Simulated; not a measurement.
Calculated with an electronic-structure code (gas phase, PBE0-D4/def2-TZVP geometries, no zero-point term in ΔE). CCSD(T)/CBS adds triple-zeta CCSD(T) − MP2 to the extrapolated MP2 energy (def2 sets, frozen cores). This one scheme is used for every species. Functionals use def2-TZVPP. B3LYP here is the variant with VWN-RPA as its local correlation; programs differ in this. One conformer a species, not always the lowest.

Consider the substitution at a C–Al bond: `[CH3][AlH][c]1ccccc1` + `Sc1ccccc1` → `c1ccc(Sc2ccccc2)cc1` + `[CH3][AlH2]`.

```json
{"level": "PBE0-D4", "ΔE (eV)": "0.40"}
{"level": "B3LYP-D4", "ΔE (eV)": "0.41"}
{"level": "B2PLYP", "ΔE (eV)": "0.46"}
{"level": "r2SCAN", "ΔE (eV)": "0.45"}
{"level": "PBE0", "ΔE (eV)": "0.47"}
{"level": "B3LYP", "ΔE (eV)": "0.52"}
{"level": "CCSD/def2-TZVPP", "ΔE (eV)": "0.48"}
{"level": "MP2/def2-QZVPP", "ΔE (eV)": "0.35"}
```

What does CCSD(T)/CBS give? (Estimate.)

The calculation gave: +0.43 eV. The listed levels differ from it by -0.03, -0.02, 0.03, 0.02, 0.04, 0.09, 0.05, -0.08 eV.

Largest T1 diagnostic among the species: 0.011.

The D4 term adds −0.11 eV with B3LYP and −0.07 eV with PBE0; it sums over pairs of atoms, weighted by their polarisabilities, and B3LYP, whose exchange is more repulsive, gets the larger term. In def2-TZVPP, CCSD(T) changes the Hartree–Fock value by −0.15 eV (the triples alone add −0.05 eV) and MP2 changes it by −0.23 eV.

CCSD(T)/CBS has its own doubt, a few kJ/mol and more with outer-core shells, so smaller differences from it don't rank the levels.

Wall times of runs on species here (7 to 23 atoms): PBE0-D4/def2-TZVPP single point (4 runs), 1.2 to 6.5 s each on 2 to 4 threads, plus one NVIDIA H100 GPU for 3 of the runs; CCSD(T)/def2-QZVPP single point, 6.2 min on 2 threads. The processor was AMD EPYC 7R13 (where recorded). Some hosts and some GPUs were shared, and the program was a development build.
